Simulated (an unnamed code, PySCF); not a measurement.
System: cyclopenta-1,3-diene, C5H6 (charge 0, singlet). 
Structure (B3LYP-D3(BJ)/def2-TZVP (unnamed code) minimum search):
```
C
H 1 1.0967
H 1 1.0967 2 105.98
C 1 1.5009 2 111.95 3 122.32
C 4 1.3437 1 109.10 2 120.58
H 4 1.0795 5 126.87 1 180.00
H 5 1.0808 4 126.18 6 0.00
C 5 1.4651 7 124.53 4 180.00
C 8 1.3437 5 109.29 7 -180.00
H 9 1.0795 8 126.87 5 180.00
H 8 1.0808 9 126.18 10 0.00
```
Charge 0, spin multiplicity 1.

Dipole moments at this geometry, in debye (magnitudes).

```csv
level,program,dipole (D)
SVWN5/def2-TZVPD,PySCF,0.57
PBE/def2-TZVPD,unnamed code,0.52
BLYP/def2-TZVPD,unnamed code,0.49
revPBE/def2-TZVPD,unnamed code,0.51
r2SCAN/def2-TZVPD,unnamed code,0.52
PBE0/def2-TZVPD,unnamed code,0.49
BHLYP/def2-TZVPD,unnamed code,0.44
HSE06/def2-TZVPD,unnamed code,0.49
wB97X-V/def2-TZVPD,unnamed code,0.46
CCSD(T)/aug-cc-pVDZ,unnamed code,0.39
```

Measured: 0.42 D (NIST CCCBDB, as tabulated in the package chemicals), a vibrational average, which may belong to another conformer or a mix. This is an older compilation, not checked against later work.
